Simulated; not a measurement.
Values are calculated unless marked as measured or tabulated.
Ts, 117 electrons, occupied as [Rn] 5f14 6d10 7s2 7p5 (a chosen configuration; the ground configuration is not known).

Level of theory: scalar-relativistic Kohn-Sham, OLYP, spin-polarised, spherical densities, point nucleus; open shells are filled with parallel spins first (spin-orbit coupling, left out, can overturn this in heavy ions) (a radial shooting solver on a logarithmic mesh with Libxc functionals).

Energy parts (eV):
part                       energy
total                 -1447645.36
kinetic                2074104.67
electron-nucleus      -4004335.10
Hartree                 503365.29
exchange-correlation    -20780.22

Orbitals (lengths in bohr, moments of r in powers of bohr; r(90%) holds 90 % of the orbital's charge):
| orbital | occ. | eigenvalue (eV) | r(90%) | <r> |
|---|---|---|---|---|
| 1s up | 1 | -220232.7 | 0.0171 | 0.008821 |
| 1s down | 1 | -220232.7 | 0.0171 | 0.008821 |
| 2s up | 1 | -45977.89 | 0.0594 | 0.03726 |
| 2s down | 1 | -45977.88 | 0.0594 | 0.03726 |
| 2p up | 3 | -32819.14 | 0.0647 | 0.03922 |
| 2p down | 3 | -32819.13 | 0.0647 | 0.03922 |
| 3s up | 1 | -12456.24 | 0.146 | 0.09828 |
| 3s down | 1 | -12456.23 | 0.146 | 0.09828 |
| 3p up | 3 | -8979.399 | 0.166 | 0.1105 |
| 3p down | 3 | -8979.392 | 0.166 | 0.1105 |
| 3d up | 5 | -7166.074 | 0.159 | 0.1026 |
| 3d down | 5 | -7166.068 | 0.159 | 0.1026 |
| 4s up | 1 | -3651.898 | 0.300 | 0.2098 |
| 4s down | 1 | -3651.890 | 0.300 | 0.2098 |
| 4p up | 3 | -2533.907 | 0.348 | 0.2416 |
| 4p down | 3 | -2533.898 | 0.348 | 0.2416 |
| 4d up | 5 | -1845.592 | 0.367 | 0.2499 |
| 4d down | 5 | -1845.582 | 0.367 | 0.2499 |
| 4f up | 7 | -1230.895 | 0.358 | 0.2360 |
| 4f down | 7 | -1230.886 | 0.358 | 0.2360 |
| 5s up | 1 | -1002.164 | 0.577 | 0.4108 |
| 5s down | 1 | -1002.147 | 0.577 | 0.4108 |
| 5p up | 3 | -626.6118 | 0.685 | 0.4852 |
| 5p down | 3 | -626.5962 | 0.685 | 0.4852 |
| 5d up | 5 | -371.1348 | 0.780 | 0.5437 |
| 5d down | 5 | -371.1150 | 0.780 | 0.5437 |
| 6s up | 1 | -210.8265 | 1.14 | 0.8139 |
| 6s down | 1 | -210.7856 | 1.14 | 0.8140 |
| 5f up | 7 | -140.6846 | 0.930 | 0.6245 |
| 5f down | 7 | -140.6587 | 0.930 | 0.6245 |
| 6p up | 3 | -103.2495 | 1.45 | 1.024 |
| 6p down | 3 | -103.2308 | 1.45 | 1.023 |
| 6d up | 5 | -31.2621 | 1.97 | 1.348 |
| 6d down | 5 | -31.1715 | 1.96 | 1.344 |
| 7s up | 1 | -25.4292 | 2.64 | 1.848 |
| 7s down | 1 | -25.0419 | 2.62 | 1.838 |
| 7p up | 3 | -6.2117 | 4.20 | 2.830 |
| 7p down | 2 | -5.5585 | 4.31 | 2.873 |

The highest occupied level is 7p down at -5.559 eV. The density falls to 0.001 e/bohr^3 at r = 4.83 bohr. Summed over all electrons, <r^2> = 97.13 bohr^2, which gives a Langevin (diamagnetic) susceptibility term of -76.9 x 10^-6 cm^3/mol.

Run on one thread of a shared host, so times are rough (Arm Neoverse V2): 0.44 s of CPU time, 0.44 s wall, 15 iterations on 2728 mesh points.
